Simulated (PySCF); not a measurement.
Isomers of C5H8BFO2, mass 130.060 u with the commonest isotopes. Method used: PySCF 2.14.0, PBE0-D3(BJ)/def2-SVP geometry optimisation, gas phase. One conformer each, none proved a minimum here; rigid rotors.

**Question.** Order these by out-of-plane moment Σ m c² = (Ia + Ib − Ic)/2, largest first.
A. `[CH2:1]=[C:2](/[CH:3]=[CH:4]/[F:5])[CH2:6][B:7]([OH:8])[OH:9]` with C1–C2–C3–C4 -179°, C1–C2–C6–B7 109°, C2–C6–B7–O8 169°, C6–B7–O8–H -1°, C6–B7–O9–H -178°
B. `[F:1][C@@H:2]1[CH2:3][C@H:4]1[B:5]1[O:6][CH2:7][CH2:8][O:9]1` with C3–C4–B5–O6 -147°
C. `[CH2:1]=[CH:2][C@@H:3]1[CH2:4][O:5][BH:6][O:7][C@H:8]1[F:9]` with C1–C2–C3–C4 3°, C2–C3–C4–O5 -70°, C3–C4–O5–B6 -28°, C4–O5–B6–O7 -1°, O5–B6–O7–C8 0°

**Answer.** C (77.29 u·Å²), A (55.29 u·Å²), B (40.32 u·Å²).

**Question.** Order these by rotational constant A, largest first.
A. `[F:1][C@@H:2]1[CH2:3][C@H:4]1[B:5]1[O:6][CH2:7][CH2:8][O:9]1` with C3–C4–B5–O6 -147°
B. `[CH2:1]=[C:2](/[CH:3]=[CH:4]/[F:5])[CH2:6][B:7]([OH:8])[OH:9]` with C1–C2–C3–C4 -179°, C1–C2–C6–B7 109°, C2–C6–B7–O8 169°, C6–B7–O8–H -1°, C6–B7–O9–H -178°
C. `[CH2:1]=[CH:2][C@@H:3]1[CH2:4][O:5][BH:6][O:7][C@H:8]1[F:9]` with C1–C2–C3–C4 3°, C2–C3–C4–O5 -70°, C3–C4–O5–B6 -28°, C4–O5–B6–O7 -1°, O5–B6–O7–C8 0°

**Answer.** A (4346 MHz), C (2419 MHz), B (1878 MHz).

**Question.** Order these by dipole moment, largest first.
A. `[CH2:1]=[CH:2][C@@H:3]1[CH2:4][O:5][BH:6][O:7][C@H:8]1[F:9]` with C1–C2–C3–C4 3°, C2–C3–C4–O5 -70°, C3–C4–O5–B6 -28°, C4–O5–B6–O7 -1°, O5–B6–O7–C8 0°
B. `[CH2:1]=[C:2](/[CH:3]=[CH:4]/[F:5])[CH2:6][B:7]([OH:8])[OH:9]` with C1–C2–C3–C4 -179°, C1–C2–C6–B7 109°, C2–C6–B7–O8 169°, C6–B7–O8–H -1°, C6–B7–O9–H -178°
C. `[F:1][C@@H:2]1[CH2:3][C@H:4]1[B:5]1[O:6][CH2:7][CH2:8][O:9]1` with C3–C4–B5–O6 -147°

**Answer.** C (3.20 D), A (2.79 D), B (2.62 D).

```json
{"SMILES": "F[C@@H]1C[C@H]1B1OCCO1", "point group": "C1", "Ia (u·Å²)": "116.28", "Ib (u·Å²)": "592.20", "Ic (u·Å²)": "627.84", "κ": "-0.97", "μa (D)": "3.01", "μb (D)": "1.06", "μc (D)": "0.20"}
{"SMILES": "C=C[C@@H]1COBO[C@H]1F", "point group": "C1", "Ia (u·Å²)": "208.96", "Ib (u·Å²)": "320.87", "Ic (u·Å²)": "375.25", "κ": "-0.57", "μa (D)": "1.67", "μb (D)": "2.05", "μc (D)": "0.89"}
{"SMILES": "C=C(/C=C/F)CB(O)O", "point group": "C1", "Ia (u·Å²)": "269.12", "Ib (u·Å²)": "466.68", "Ic (u·Å²)": "625.22", "κ": "-0.49", "μa (D)": "2.16", "μb (D)": "0.17", "μc (D)": "1.47"}
```

Time and hardware: 3 timed runs behind this (PBE0-D3(BJ)/def2-SVP geometry optimisation; inputs of 17 atoms) took 1.7 to 2.4 min of wall time each, on one thread of Arm Neoverse V2. The hosts were shared, so the times are rough.
